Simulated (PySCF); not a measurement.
SiGeH3F3

The system: SiGeH3F3, a small molecule; neutral, singlet. The structure, one conformer, was relaxed in the gas phase by PBE0-D3(BJ)/def2-SVP. No frequency run checks that it is a minimum.

SMILES: [F][Ge]([F])([F])[SiH3]

Coordinates in Å:
```
Ge1    -0.663    0.118    0.852
Si2     0.796   -0.145   -1.012
F3      0.117   -0.019    2.383
F4     -1.932   -1.047    0.906
F5     -1.461    1.644    0.910
H6      0.289   -1.299   -1.802
H7      2.159   -0.402   -0.472
H8      0.741    1.121   -1.792
```

Shieldings: GIAO PBE0/pcSseg-2. Shifts are against computed references at the same level: H TMS (σ 31.24 ppm), Si TMS (σ 341.3 ppm). Core levels by delta-SCF with SCAN, pcX-2 on the ionised atom and pcseg-1 elsewhere, spin-free X2C (2p3/2 is the spin-free 2p value less a third of a first-order spin-orbit splitting); from the vacuum level, for chosen atoms.

Problem. Give the NMR and core-level values of the distinct atoms.

Solution. 
| atoms | bonded to | σ (ppm) | δ (ppm) | core level (eV) |
| --- | --- | --- | --- | --- |
| Ge1 | 3 F + 1 Si | 1377.9 | - | - |
| Si2 | 1 Ge + 3 H | 442.9 | -101.6 | 2p3/2 108.20 |
| F3 F4 F5 | 1 Ge | 302.1 | - | 1s 691.97 |
| H6 H7 H8 | 1 Si | 27.22 | 4.02 | - |

Values are those of this one static structure, with the three H of a rotating XH3 group averaged; atoms that internal rotation interchanges would show their mean in an NMR spectrum.

Problem. By CAM-B3LYP/def2-SVPD (TDDFT singlets, Tamm-Dancoff triplets, ionisation by delta-SCF), where does absorption start, and what does vertical ionisation take?

Solution. The lowest singlet lies at 7.86 eV (f 0.044), the strongest of the first 6 at 8.21 eV (f 0.599), the lowest triplet at 6.89 eV; vertical ionisation takes 12.23 eV.

Shieldings and excitations lack spin-orbit coupling, which matters at and next to atoms heavier than Zn.

Timing: 3 timed runs behind this (inputs of 8 atoms) needed 11 to 48 s of wall time each, on one thread of AMD EPYC 7R43. For example: PBE0/pcSseg-2 NMR shielding, 44 s; TDDFT CAM-B3LYP/def2-SVPD, 48 s. This isn't a like-for-like benchmark. The hosts were shared with other jobs, which can slow a run.
